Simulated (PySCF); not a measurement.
Ga(F)2(Cl)(OH2) (ClF2GaH2O), SMILES O.[F][Ga]([F])[Cl] (of its parts, which are bonded in the computed structure), neutral, multiplicity 1.

Geometry optimised at r2SCAN-D4/def2-SVP. The structure was generated by enumeration; whether it is a known compound was not checked.

The numbers are results of PySCF with ωB97X/def2-TZVP, not measurements.

The molecule is in vacuum.

| Property | Value |
|---|---|
| total energy | -2661.46602 hartree |
| point group | Cs |
| highest occupied level | -11.74 eV |
| lowest empty level | 1.05 eV |
| orbital gap | 12.80 eV |
| dipole moment | 4.23 D |
| quadrupole, principal values (traceless, Buckingham form, about the centre of nuclear charge) | -8.55, -7.40, 15.95 D·Å |
| mean static polarisability | 40.3 bohr³ (5.97 Å³) |
| polarisability, principal values | 34.9, 37.4, 48.6 bohr³ |
